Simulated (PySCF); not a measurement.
A mixed set of molecules. Method used: TDDFT CAM-B3LYP/def2-SVPD, vertical, gas phase, core orbitals frozen in the response in PySCF. Geometries: GFN2-xTB; one conformer of each isolated species. Triplets are in the Tamm–Dancoff approximation. Ions are computed without counter-ions or solvent.

Question: Rank by computed lowest singlet excitation energy, highest first.
A. `CO/C=P\COC`
B. `C=C(C)[P@@](C)(=O)O`
C. `C[C+](C)C1CC1`
D. `O=[PH]1CCOCC1`
E. `C[S+](C)(=O)CCO`
F. `C=CC[P@@](C)(=O)O`
G. `NCC(F)F`
H. `FC(F)(F)[C@@H]1C=CSC1`

Answer: E (7.52 eV), D (7.26 eV), F (6.87 eV), G (6.69 eV), B (6.48 eV), C (5.44 eV), H (4.92 eV), A (4.44 eV).

```json
{"SMILES": "C[S+](C)(=O)CCO", "S1 (eV)": "7.52", "gap (eV)": "10.78", "α (au)": "72.4", "LUMO (eV)": "-3.33", "HOMO (eV)": "-14.10", "first f ≥ 0.01 (nm)": "154", "S1 mainly": "H→L (72%)"}
{"SMILES": "O=[PH]1CCOCC1", "S1 (eV)": "7.26", "gap (eV)": "10.24", "α (au)": "73.5", "LUMO (eV)": "1.12", "HOMO (eV)": "-9.12", "first f ≥ 0.01 (nm)": "169", "S1 mainly": "H→L (72%)"}
{"SMILES": "C=CC[P@@](C)(=O)O", "S1 (eV)": "6.87", "gap (eV)": "9.74", "α (au)": "77.5", "LUMO (eV)": "0.86", "HOMO (eV)": "-8.88", "first f ≥ 0.01 (nm)": "180", "S1 mainly": "H→L (94%)"}
{"SMILES": "NCC(F)F", "S1 (eV)": "6.69", "gap (eV)": "10.34", "α (au)": "37.3", "LUMO (eV)": "1.32", "HOMO (eV)": "-9.02", "first f ≥ 0.01 (nm)": "185", "S1 mainly": "H→L (91%)"}
{"SMILES": "C=C(C)[P@@](C)(=O)O", "S1 (eV)": "6.48", "gap (eV)": "9.94", "α (au)": "77.1", "LUMO (eV)": "0.61", "HOMO (eV)": "-9.34", "first f ≥ 0.01 (nm)": "174", "S1 mainly": "H-1→L (71%)"}
{"SMILES": "C[C+](C)C1CC1", "S1 (eV)": "5.44", "gap (eV)": "8.86", "α (au)": "67.1", "LUMO (eV)": "-6.61", "HOMO (eV)": "-15.48", "first f ≥ 0.01 (nm)": "211", "S1 mainly": "H-1→L (96%)"}
{"SMILES": "FC(F)(F)[C@@H]1C=CSC1", "S1 (eV)": "4.92", "gap (eV)": "8.41", "α (au)": "76.6", "LUMO (eV)": "0.80", "HOMO (eV)": "-7.61", "first f ≥ 0.01 (nm)": "230", "S1 mainly": "H→L+1 (69%)"}
{"SMILES": "CO/C=P\\COC", "S1 (eV)": "4.44", "gap (eV)": "7.56", "α (au)": "90.2", "LUMO (eV)": "-0.09", "HOMO (eV)": "-7.65", "first f ≥ 0.01 (nm)": "250", "S1 mainly": "H-1→L (93%)"}
```

H and L stand for HOMO and LUMO.

Mean S1 by what the SMILES shows (count): a double or triple bond but no aromatic ring 6.25 eV (6); single bonds only 6.07 eV (2).

- `C[S+](C)(=O)CCO`: Löwdin shares by element: HOMO oxygen 62% or more, carbon 16% or more, hydrogen 13% or more; LUMO carbon 33% or more, sulfur 29% (atoms not listed hold the other 39%).
- `O=[PH]1CCOCC1`: Löwdin shares by element: HOMO oxygen 54%, phosphorus 8%, carbon 7% or more (atoms not listed hold the other 32%); LUMO carbon 21% or more, phosphorus 9%, oxygen 8% or more (atoms not listed hold the other 62%).
- `C=CC[P@@](C)(=O)O`: Löwdin shares by element: HOMO carbon 55% or more, oxygen 18% or more (atoms not listed hold the other 27%); LUMO carbon 63% or more, hydrogen 7% or more (atoms not listed hold the other 30%).
- `NCC(F)F`: Löwdin shares by element: HOMO nitrogen 64%, carbon 13% or more, hydrogen 12% or more; LUMO hydrogen 30% or more, carbon 24% or more, nitrogen 13% (atoms not listed hold the other 33%).
- `C=C(C)[P@@](C)(=O)O`: Löwdin shares by element: HOMO carbon 58% or more, oxygen 22% or more (atoms not listed hold the other 20%); LUMO carbon 61% or more, phosphorus 7%, hydrogen 7% or more (atoms not listed hold the other 24%).
- `C[C+](C)C1CC1`: Löwdin shares by element: HOMO carbon 75% or more (atoms not listed hold the other 25%); LUMO carbon 70% or more (atoms not listed hold the other 30%).
- `FC(F)(F)[C@@H]1C=CSC1`: Löwdin shares by element: HOMO sulfur 49%, carbon 40% or more; LUMO carbon 63% or more, sulfur 14% (atoms not listed hold the other 23%).
- `CO/C=P\COC`: Löwdin shares by element: HOMO phosphorus 38%, carbon 26% or more, oxygen 20% or more (atoms not listed hold the other 16%); LUMO carbon 38% or more, phosphorus 34%, oxygen 10% or more (atoms not listed hold the other 17%).

Time and hardware: 8 timed runs behind this (TDDFT CAM-B3LYP/def2-SVPD; inputs of 10 to 18 atoms) needed 21 s to 2.8 min of wall time each (median 1.7 min), on one thread of AMD EPYC 7R13 (where recorded). Some hosts were shared with other jobs, which can slow a run.
